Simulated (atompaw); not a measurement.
PBEsol PAW (atompaw) dataset for Ge, scalar-relativistic all-electron reference.

Ge, PAW, made with atompaw 4.2.0.5 (PBEsol, scalar-relativistic). Core [Ar], reference 3d10 4s2 4p1 (charge +1). Waves: 4s (bound): rc 2.60 bohr; 4s channel at -0.05 Ry: rc 2.60 bohr; 4p (bound): rc 2.60 bohr; 4p channel at 1.85 Ry: rc 2.60 bohr; 3d (bound): rc 1.30 bohr; 3d channel at -1.3 Ry: rc 1.30 bohr. Local part: bessel scheme, radius 2.25 bohr. Core correction: smooth core density matched at 1.65 bohr. Augmentation charge: sinc compensation charge, radius 2.45 bohr; PAW radius 2.60 bohr; waves and projectors: custom rrkj vanderbiltortho.

All-electron outer shells of the reference configuration (PBEsol, scalar-relativistic, ld1.x):

```json
{"shell": "3p", "level (eV)": "-124.47", "outermost node (bohr)": "0.23", "outermost maximum (bohr)": "0.54"}
{"shell": "3d", "level (eV)": "-38.34", "outermost node (bohr)": "–", "outermost maximum (bohr)": "0.50"}
{"shell": "4s", "level (eV)": "-19.89", "outermost node (bohr)": "0.77", "outermost maximum (bohr)": "1.71"}
{"shell": "4p", "level (eV)": "-11.26", "outermost node (bohr)": "0.82", "outermost maximum (bohr)": "2.08"}
```

(1) Estimate the cutoffs (Ry, on a coarse ladder) from which the occupation-weighted sum of valence levels, in a spherical-Bessel basis at the reference potential, stays within 10 and 1 mRy of its value at 400 Ry.

(2) What does a ghost test show?

(3) Is the overlap operator S = 1 + Σ q|β⟩⟨β| positive definite (Bessel basis up to 400 Ry)?

(4) Which valence shell sets the plane-wave cutoff?

## Answers

(1) 90 Ry and 140 Ry.

(2) No extra level below or beside the all-electron valence levels (s, p, d, f tested).

(3) Yes: its lowest eigenvalue is 0.40 (s channel).

(4) 3d: its level needs 90 Ry to come within 1 mRy, against 10 Ry for 4p.

Run time: the atompaw run behind this took 3.9 s of wall time on one thread (processor not recorded).
